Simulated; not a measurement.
`C#CBCO` + NH₃ → `C#CBN` + CH₃OH  (ligand exchange at a B–C bond)

Isolated molecules relaxed with PBE0-D4/def2-TZVP; ΔE leaves out vibrations. CCSD(T)/CBS adds triple-zeta CCSD(T) − MP2 to the extrapolated MP2 energy (def2 sets, frozen cores). This one scheme is used for every species. DFT in def2-TZVPP. B3LYP here is the variant with VWN-RPA as its local correlation; programs differ in this. One conformer a species, not always the lowest.

```json
{"level": "PBE-D4", "ΔE (kJ/mol)": "-126.3", "difference from CCSD(T)/CBS": "4.6"}
{"level": "B3LYP-D4", "ΔE (kJ/mol)": "-132.8", "difference from CCSD(T)/CBS": "-1.9"}
{"level": "BHLYP-D4", "ΔE (kJ/mol)": "-135.4", "difference from CCSD(T)/CBS": "-4.5"}
{"level": "B2PLYP", "ΔE (kJ/mol)": "-136.3", "difference from CCSD(T)/CBS": "-5.4"}
{"level": "revPBE", "ΔE (kJ/mol)": "-129.0", "difference from CCSD(T)/CBS": "1.9"}
{"level": "PBE0", "ΔE (kJ/mol)": "-130.8", "difference from CCSD(T)/CBS": "0.1"}
{"level": "RPA@PBE/def2-TZVPP", "ΔE (kJ/mol)": "-134.9", "difference from CCSD(T)/CBS": "-4.0"}
{"level": "CCSD/def2-SVP", "ΔE (kJ/mol)": "-153.8", "difference from CCSD(T)/CBS": "-22.9"}
{"level": "CCSD(T)/def2-SVP", "ΔE (kJ/mol)": "-153.8", "difference from CCSD(T)/CBS": "-22.9"}
{"level": "HF/CBS(def2)", "ΔE (kJ/mol)": "-140.6", "difference from CCSD(T)/CBS": "-9.7"}
{"level": "CCSD(T)/CBS", "ΔE (kJ/mol)": "-130.9", "difference from CCSD(T)/CBS": "0"}
```

Largest T1 diagnostic among the species: 0.014.

At CCSD(T), def2-SVP lies −22.9 kJ/mol from the extrapolated value and def2-TZVPP −2.6 kJ/mol. From BLYP to BHLYP (50 % exact exchange), in def2-TZVPP and without D4, ΔE moves by −3.1 kJ/mol.

CCSD(T)/CBS has its own doubt, a few kJ/mol and more with outer-core shells, so smaller differences from it don't rank the levels.

Wall-clock times of runs on species here (4 to 10 atoms): CCSD(T)/def2-SVP single point (4 runs), 0.51 to 6 s each; PBE0-D4/def2-TZVPP single point (4 runs), 0.46 to 3.7 s each; PBE-D4/def2-TZVPP single point (4 runs), 1.1 to 3.6 s each; B3LYP-D4/def2-TZVPP single point (4 runs), 0.83 to 6 s each; CCSD(T)/def2-TZVPP single point (4 runs), 1.6 s to 2.5 min each; PBE0-D4/def2-TZVP vibrational analysis (4 runs), 7.5 s to 3 min each. They ran on 2 threads of AMD EPYC 7R13 or Arm Neoverse V1 (where recorded). Some hosts were shared with other jobs. The program was a development build.
